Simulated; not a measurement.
Gd V, 60 electrons, occupied as [Xe] 4f5.75 5d0.25 (fractional occupations, a model configuration).

Method: non-relativistic Kohn-Sham, LDA (Slater exchange, Perdew-Wang correlation), spin-polarised, spherical densities, point nucleus; open shells are filled with parallel spins first (spin-orbit coupling, left out, can overturn this in heavy ions); relativity is left out, which matters for an element this heavy; computed with a radial shooting solver on a logarithmic mesh with Libxc functionals.

Energy parts (eV):
total: -294250.38
kinetic: 294128.60
electron-nucleus: -695423.93
Hartree: 113324.97
exchange-correlation: -6280.01

Orbitals (lengths in bohr, moments of r in powers of bohr; <r^-3> diverges for s and p1/2):
orbital  occ.  eigenvalue (eV)   <1/r>      <r^4>      <r^2>  <r^-3>
1s up       1        -47086.85   63.42  1.427e-06  0.0007519       -
1s down     1        -47086.85   63.42  1.427e-06  0.0007519       -
2s up       1        -7542.663   14.74  0.0002409    0.01196       -
2s down     1        -7542.498   14.74  0.0002409    0.01196       -
2p up       3        -7181.028   14.77  0.0001535   0.008890    8940
2p down     3        -7180.925   14.77  0.0001534   0.008889    8940
3s up       1        -1705.672   5.552   0.009006    0.07758       -
3s down     1        -1702.616   5.558   0.008974    0.07745       -
3p up       3        -1544.206   5.495   0.008240    0.07261    1817
3p down     3        -1541.402   5.501   0.008206    0.07247    1821
3d up       5        -1242.175   5.396   0.005958    0.05803   310.8
3d down     5        -1240.091   5.401   0.005923    0.05787   311.6
4s up       1        -377.9493   2.383     0.2170     0.3871       -
4s down     1        -372.4886   2.380     0.2180     0.3877       -
4p up       3        -314.7422   2.292     0.2469     0.4074   407.4
4p down     3        -309.3310   2.289     0.2485     0.4084   406.0
4d up       5        -201.7444   2.094     0.3404     0.4603   59.19
4d down     5        -196.4423   2.088     0.3459     0.4630   58.84
4f up    5.75         -62.9313   1.658      1.121     0.7129   9.590
4f down     0         -58.0259   1.635      1.285     0.7517   9.356
5s up       1         -86.3847  0.9730      6.089      2.057       -
5s down     1         -84.1653  0.9589      6.392      2.106       -
5p up       3         -67.7785  0.8814      9.001      2.475   66.67
5p down     3         -65.9332  0.8662      9.537      2.545   63.70
5d up    0.25         -39.4216  0.6794      25.27      4.050   6.514
5d down     0         -38.3308  0.6637      27.30      4.209   6.113

The highest occupied level is 5d up at -39.422 eV. The configuration is held as typed, so some empty levels lie below it. The spin density at the nucleus is -0.304 e/bohr^3 (1s -0.001, 2s -0.510, 3s -4.119, 4s 1.262, 5s 3.063). The density falls to 0.001 e/bohr^3 at r = 3.17 bohr. Summed over all electrons, <r^2> = 33.42 bohr^2, which gives a Langevin (diamagnetic) susceptibility term of -26.5 x 10^-6 cm^3/mol. The electron density at the nucleus is 1.863e+05 e/bohr^3. Spin moment in Bohr magnetons: 6.

The run behind this needed 0.27 s on one thread (processor not recorded).
